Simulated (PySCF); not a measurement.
## Magnetic susceptibility: Cu(CO)(OtBu), C5H9CuO2

Geometry:
```json
{"atom": "Cu1", "x (Å)": "0.877", "y (Å)": "1.004", "z (Å)": "2.138"}
{"atom": "C2", "x (Å)": "1.380", "y (Å)": "1.563", "z (Å)": "3.670"}
{"atom": "O3", "x (Å)": "1.716", "y (Å)": "1.932", "z (Å)": "4.700"}
{"atom": "O4", "x (Å)": "0.392", "y (Å)": "0.458", "z (Å)": "0.711"}
{"atom": "C5", "x (Å)": "-0.131", "y (Å)": "-0.145", "z (Å)": "-0.419"}
{"atom": "C6", "x (Å)": "-1.665", "y (Å)": "-0.057", "z (Å)": "-0.370"}
{"atom": "C7", "x (Å)": "0.397", "y (Å)": "0.587", "z (Å)": "-1.664"}
{"atom": "C8", "x (Å)": "0.309", "y (Å)": "-1.618", "z (Å)": "-0.451"}
{"atom": "H9", "x (Å)": "-2.099", "y (Å)": "-0.519", "z (Å)": "-1.252"}
{"atom": "H10", "x (Å)": "-2.039", "y (Å)": "-0.566", "z (Å)": "0.517"}
{"atom": "H11", "x (Å)": "-1.977", "y (Å)": "0.984", "z (Å)": "-0.326"}
{"atom": "H12", "x (Å)": "0.093", "y (Å)": "1.632", "z (Å)": "-1.638"}
{"atom": "H13", "x (Å)": "0.005", "y (Å)": "0.127", "z (Å)": "-2.567"}
{"atom": "H14", "x (Å)": "1.484", "y (Å)": "0.545", "z (Å)": "-1.687"}
{"atom": "H15", "x (Å)": "-0.045", "y (Å)": "-2.131", "z (Å)": "0.441"}
{"atom": "H16", "x (Å)": "1.395", "y (Å)": "-1.681", "z (Å)": "-0.476"}
{"atom": "H17", "x (Å)": "-0.094", "y (Å)": "-2.114", "z (Å)": "-1.329"}
```

Level of theory: PySCF 2.14.0, GIAO PBE/def2-SVP (def2-TZVP on Cu) magnetisability, rotational g tensor and spin-rotation constants, non-relativistic, gas phase. Geometry: GFN2-xTB.

**Question.** What are the magnetisability and the molar susceptibility?

**Answer.** Isotropic -1473 × 10⁻³⁰ J/T², or -88.7 × 10⁻⁶ cm³/mol; principal values -1638, -1391, -1389 × 10⁻³⁰ J/T², anisotropy 248 × 10⁻³⁰ J/T² (root of half the summed squared differences of the principal values). The susceptibility is in cgs units.

**Question.** Split it along the inertial axes a, b, c into diamagnetic and paramagnetic parts about the centre of mass, with the quadrupole moment.

**Answer.** 
```csv
axis,χ (10⁻⁶ cm³/mol),diamagnetic (10⁻⁶ cm³/mol),paramagnetic (10⁻⁶ cm³/mol),summed x² of all electrons (Å²),quadrupole Θ (D Å)
a,-98.6,-407.7,309.1,406.0,+0.71
b,-83.7,-1926.2,1842.5,48.1,-0.36
c,-83.7,-1926.2,1842.5,48.1,-0.36
```
Anisotropies 2χaa − χbb − χcc = -29.8 and 2χbb − χaa − χcc = +14.9 × 10⁻⁶ cm³/mol. Θ is traceless in Buckingham's convention.

**Question.** And the rotational g tensor?

**Answer.** 
| axis | rotational constant (GHz) | g | nuclear part | electronic part |
| --- | --- | --- | --- | --- |
| a | 4.5393 | -0.0006 | 0.6586 | -0.6592 |
| b | 0.6469 | -0.0044 | 0.5556 | -0.5600 |
| c | 0.6466 | -0.0044 | 0.5553 | -0.5597 |

Prolate top; isotopes 12C, 63Cu, 1H, 16O; no vibrational averaging.

Timing: the PySCF run behind this (17 atoms in its input) took 94 s of wall time on one thread of Arm Neoverse N1, with a peak memory of 1 GiB. The host was shared with other jobs.
